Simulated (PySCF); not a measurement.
Species: C4H8F2O2.
Z-matrix (Å and degrees, PBE0-D3(BJ)/def2-SVP geometry), rows numbered from 1:
```
C 
C   1  1.5038
O   2  1.3997  1  108.05
C   3  1.3703  2  115.68  1  -178.24
F   4  1.3711  3  111.05  2   -61.13
O   2  1.4121  1  110.68  3  -119.38
C   6  1.3667  2  115.75  1  -111.69
F   7  1.3695  6  111.08  2    73.07
H   1  1.0979  2  109.32  3  -179.10
H   1  1.0984  2  110.32  3   -58.40
H   1  1.0991  2  109.24  3    61.50
H   2  1.1071  1  111.28  3   120.07
H   4  1.1042  3  111.73  2    58.54
H   4  1.1000  3  106.82  2  -179.72
H   7  1.1075  6  111.64  2   -46.51
H   7  1.1010  6  107.31  2  -168.39
```

ESP-fitted charges (e) from the PBE0/pcSseg-1 density (PySCF), one withheld:

```tsv
atom	bonded to	charge
C1	C2 H9 H10 H11	-0.6879
C2	C1 O3 O6 H12	+0.5504
O3	C2 C4	-0.3941
C4	O3 F5 H13 H14	+0.2124
F5	C4	-0.2466
O6	C2 C7	?
C7	O6 F8 H15 H16	+0.2501
F8	C7	-0.2549
H9	C1	+0.2004
H10	C1	+0.1845
H11	C1	+0.2025
H12	C2	+0.0590
H13	C4	+0.0480
H14	C4	+0.1143
H15	C7	+0.0410
H16	C7	+0.0974
```

Q: What is the charge on O6?

A: The charges add up to the total charge, 0. The others sum to +0.3765, which leaves -0.3765 e for O6 (ether oxygen); the computed value is -0.3766, the difference coming from rounding.

Q: Add each hydrogen's charge to the atom that carries it.

A: C1 -0.1005, C2 +0.6094, C4 +0.3747, C7 +0.3885. Atoms without hydrogen keep their charges.

Q: Across which bond do the charges differ most?

A: C2–C1: +0.5504 on C2 against -0.6879 on C1, a difference of 1.2383 e.

Q: Take the bonds between elements whose Pauling electronegativities differ by more than 0.25. In how many does the more electronegative atom carry the lower charge?

A: In 9 of 14; it doesn't in C2–H12, C4–H13, C4–H14, C7–H15 and C7–H16.

Q: How much positive and how much negative charge does this set hold in all?

A: +1.9600 e on 11 atoms and -1.9601 e on 5.

The ESP scheme fits charges at the nuclei, held to the total charge, to the electrostatic potential on points at 1.4 to 2.0 times the van der Waals radii. Geometry: PBE0-D3(BJ)/def2-SVP, one conformer, isolated molecule.

These values come from a run that also computed NMR shieldings. Hardware: one thread, Arm Neoverse N1 (aarch64), on a shared host. Cost: 43 s of wall time, 0.98 GiB resident at most.
